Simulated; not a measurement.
Input (B3LYP/def2-TZVPD):

Input:
```yaml
crystal:
  periodic: [false, false, false]
  atoms:
    - {symbol: C, position_ang: [-1.99206114, 0.93668498, 0.71334976]}
    - {symbol: C, position_ang: [-0.83653982, -0.05566899, 0.57819084]}
    - {symbol: C, position_ang: [-1.31741275, -1.35957021, -0.06153589]}
    - {symbol: C, position_ang: [0.32092891, 0.57787584, -0.20120963]}
    - {symbol: C, position_ang: [1.59289906, -0.26962651, -0.22321292]}
    - {symbol: O, position_ang: [2.64970401, 0.28953086, -0.87448419]}
    - {symbol: H, position_ang: [-2.38975328, 1.20240596, -0.26982499]}
    - {symbol: H, position_ang: [-1.66916309, 1.85783580, 1.20224912]}
    - {symbol: H, position_ang: [-2.80960891, 0.51215286, 1.29931198]}
    - {symbol: H, position_ang: [-0.47417768, -0.28715970, 1.58753069]}
    - {symbol: H, position_ang: [-2.15661871, -1.77997087, 0.49577606]}
    - {symbol: H, position_ang: [-1.65353036, -1.18390456, -1.08728609]}
    - {symbol: H, position_ang: [-0.53461159, -2.11959949, -0.09194229]}
    - {symbol: H, position_ang: [0.01285001, 0.77973921, -1.23146489]}
    - {symbol: H, position_ang: [0.57441615, 1.54270908, 0.24641510]}
    - {symbol: H, position_ang: [1.88085105, -0.60408593, 0.78977277]}
    - {symbol: H, position_ang: [1.41482886, -1.21454001, -0.77815692]}
basis:
  gaussian:
    orbitals: def2-TZVPD
hamiltonian:
  xc: {name: B3LYP}
magnetization: {spin_polarized: true, initial_magnetization: 1}
output: {forces: true}
```

Output:

```
Functional definition: B3LYP
integrals: 0.30 GiB planned
1615 factors; their error is unknown
0.50 GiB of the device are held for the grids
2.06 GiB of device memory are held for the factors and their scratch space
mean field: 2.94 GiB planned
mean field evaluation 1: about -7398.3432 eV, gradient 5.6e1 eV
mean field evaluation 2: about -7387.0913 eV, gradient 7.2e1 eV
mean field evaluation 4: about -7412.9640 eV, gradient 4.3e0 eV
mean field evaluation 8: about -7413.0484 eV, gradient 2.3e-1 eV
mean field evaluation 16: about -7413.0059 eV, gradient 3.5e-2 eV
mean field evaluation 32: about -7413.0062 eV, gradient 1.3e-4 eV
mean field -7413.00620206 eV, -272.4229532095 hartree, gradient 1.1e-5 eV, S^2 0.754001; 2 other end points of the search recorded, 0 dependent functions left out
the calculation of the forces begins
reference -7413.00654321 eV, -272.4229657466 hartree; 25, 24 occupied and 299, 300 virtual orbitals, 1615 factors
Total energy: -7413.00654321 eV, -272.4229657466 hartree
Atom 0 at    -1.992061     0.936685     0.713350 Å, force    -0.018205     0.016561     0.009535 eV/Å
Atom 1 at    -0.836540    -0.055669     0.578191 Å, force    -0.010741    -0.004975     0.008866 eV/Å
Atom 2 at    -1.317413    -1.359570    -0.061536 Å, force    -0.017709    -0.023416    -0.003725 eV/Å
Atom 3 at     0.320929     0.577876    -0.201210 Å, force     0.013921     0.018541    -0.010378 eV/Å
Atom 4 at     1.592899    -0.269627    -0.223213 Å, force     0.014958    -0.001291     0.014642 eV/Å
Atom 5 at     2.649704     0.289531    -0.874484 Å, force     0.030683     0.000334    -0.010888 eV/Å
Atom 6 at    -2.389753     1.202406    -0.269825 Å, force    -0.014257     0.011062    -0.002107 eV/Å
Atom 7 at    -1.669163     1.857836     1.202249 Å, force    -0.008220     0.012356     0.007109 eV/Å
Atom 8 at    -2.809609     0.512153     1.299312 Å, force    -0.011936     0.005596     0.006868 eV/Å
Atom 9 at    -0.474178    -0.287160     1.587531 Å, force    -0.000932    -0.001122     0.013806 eV/Å
Atom 10 at    -2.156619    -1.779971     0.495776 Å, force    -0.008178    -0.014380     0.001394 eV/Å
Atom 11 at    -1.653530    -1.183905    -1.087286 Å, force    -0.010886    -0.012556    -0.010219 eV/Å
Atom 12 at    -0.534612    -2.119599    -0.091942 Å, force    -0.004560    -0.018986    -0.002279 eV/Å
Atom 13 at     0.012850     0.779739    -1.231465 Å, force     0.001344     0.010569    -0.012622 eV/Å
Atom 14 at     0.574416     1.542709     0.246415 Å, force     0.006792     0.012834     0.000526 eV/Å
Atom 15 at     1.880851    -0.604086     0.789773 Å, force     0.020061    -0.002484    -0.002705 eV/Å
Atom 16 at     1.414829    -1.214540    -0.778157 Å, force     0.017864    -0.008643    -0.007823 eV/Å
Dipole moment:    -0.407891    -0.181537     0.213799 e Å
```

It need not be the lowest isomer of its formula.
